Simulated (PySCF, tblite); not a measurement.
Isomers of C3H11ClSi3. Computed values, GFN2-xTB/tblite, gas phase, harmonic and unscaled. Against measured fundamentals such values can be off by several per cent, at times by over 20. Modes of hydrogen on silicon can be 10 to 20 % off. One conformer each.

Electronic energies: PBE0/pcSseg-1 single points on the GFN2-xTB geometries (PySCF, gas phase).

| SMILES | electronic energy, lowest = 0 (kcal/mol) |
| --- | --- |
| [SiH3][C@@H]1CC[Si@H]1[SiH2]Cl | 8.0 |
| ClC1[SiH2]C[SiH2]C[SiH2]1 | 0.0 |
| [SiH3]/C=C(/Cl)[SiH2]C[SiH3] | 41.1 |

Task: How do GFN2-xTB zero-point energies change the relative energies?

Result: 
```
                        SMILES  ZPE (kcal/mol)  of it from modes above 1550 cm⁻¹  electronic (kcal/mol)  with ZPE, lowest = 0 (kcal/mol)  lowest mode (cm⁻¹)  rings
     ClC1[SiH2]C[SiH2]C[SiH2]1            75.7                              40.3                    0.0                              0.0                  60      1
[SiH3][C@@H]1CC[Si@H]1[SiH2]Cl            76.4                              40.3                    8.0                              8.6                 11i      1
  [SiH3]/C=C(/Cl)[SiH2]C[SiH3]            71.1                              40.8                   41.1                             36.5                  33      0
```

The zero-point energies span 5.3 kcal/mol, from `[SiH3]/C=C(/Cl)[SiH2]C[SiH3]` to `[SiH3][C@@H]1CC[Si@H]1[SiH2]Cl`. Slightly imaginary modes are left out of the zero-point energy: `[SiH3][C@@H]1CC[Si@H]1[SiH2]Cl` 10.5i cm⁻¹. The order is unchanged.

Task: And how do the electronic energies of GFN2-xTB itself compare?

Result: `ClC1[SiH2]C[SiH2]C[SiH2]1` 16.8; `[SiH3][C@@H]1CC[Si@H]1[SiH2]Cl` 0.0; `[SiH3]/C=C(/Cl)[SiH2]C[SiH3]` 28.6 kcal/mol, lowest = 0. Against the energies above, taken from the same isomer `ClC1[SiH2]C[SiH2]C[SiH2]1`, the largest difference is 29.3 kcal/mol.

Wall-clock times with 18 atoms in the input: PBE0/pcSseg-1 NMR shielding in PySCF (3 runs), 47 to 81 s each. They ran on one thread of Arm Neoverse N1 or Arm Neoverse V1. The hosts were shared with other jobs.
